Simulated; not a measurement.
Results at the PBE0-D4/def2-TZVP geometry: HOMO energy (PBE0/def2-TZVPP) -6.60 eV; LUMO energy (ωB97M-V/def2-TZVPP) 1.40 eV; size of the dipole moment (ωB97M-V/def2-TZVPP) 2.70 D.

Each molecule was computed in one conformer, which needn't be the lowest.

Problem. Which molecule gave them?
A. `N=C1OC1N`
B. `B[SiH2]/C=C/O`
C. `CC1B[SiH2]O1`
D. `C=C(O)B[SiH3]`

Solution. B. The others give `C=C(O)B[SiH3]`: -7.26, -0.65, 0.55; `CC1B[SiH2]O1`: -7.50, -0.32, 1.62; `N=C1OC1N`: -7.75, 2.03, 3.03.

Wall times of runs on species here: PBE0-D4/def2-TZVP vibrational analysis (2 runs), 2.3 to 3.8 min each. They ran on 2 to 4 threads of Arm Neoverse V1 (where recorded). Some shared hosts; development build.
